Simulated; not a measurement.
The numbers below are computed, except where a source is named.
Numerical settings for the protactinium ion Pa+, [Rn] 5f2 7s2. Code: a radial shooting solver on a logarithmic mesh with Libxc functionals. Model: scalar-relativistic Kohn-Sham, r2SCAN, spin-polarised, spherical densities, finite nucleus; open shells are filled with parallel spins first (spin-orbit coupling, left out, can overturn this in heavy ions); meta-GGA in the generalised Kohn-Sham scheme; Fermi nuclear charge, rms radius 5.6995 fm. The defaults (mesh step 0.008 in ln r, mesh end at 40 bohr or more with all orbitals vanishing there, Anderson mixing 0.5 over 9 steps, residual threshold near 1e-9 with the energy settled to 1e-9 hartree or 1e-11 of itself, here a cap of 59 iterations) give E = -27193.625 hartree and 7s at -9.606 eV in 12 iterations. Run on one thread of a shared host, so times are rough (Arm Neoverse N1): 0.41 s of CPU time, 0.41 s wall, 12 iterations on 2398 mesh points. Changes against that run (0 stands for a change within the tolerance of the run):

\begin{tabular}{lrrrrr}
setting & iterations & converged & E (mhartree) & e(7s) (meV) & CPU (s) \\ \hline
mesh step in ln r 0.2 & 2 & no & diverged & - & 0.01 \\
mesh step in ln r 0.003 & 13 & yes & 0 & -0.0558 & 1.1 \\
mesh step in ln r 0.02 & 12 & yes & -0.0244 & 0 & 0.18 \\
mesh end (bohr) 3 & 10 & level above zero & +4.57e+03 & +5.39e+04 & 0.28 \\
mesh end (bohr) 12 & 12 & yes & +0.026 & +1.59 & 0.39 \\
residual threshold 1e-13 & 59 & no & 0 & +0.0139 & 1.1 \\
residual threshold 0.01 & 11 & yes & 0 & -0.114 & 0.39 \\
mixing 2.5 & 14 & yes & 0 & +0.0435 & 0.45 \\
linear mixing, mixing 1 & 59 & no & +3.37e+04 & -4.54e+04 & 3.2 \\
linear mixing, mixing 0.05 & 59 & no & +65.1 & -147 & 1.7 \\
mixing history 2 & 15 & yes & 0 & 0 & 0.47 \\
iteration cap 2 & 2 & no & +2.15e+03 & -3.61e+03 & 0.1 \\
\end{tabular}

Settled on a wrong energy, with an occupied level pushed above zero by the early mesh end: mesh end (bohr) 3 (+4.57 hartree). Apart from these: no run marked as converged misses the energy by more than 1 mhartree. A mesh that ends early acts as a hard wall.
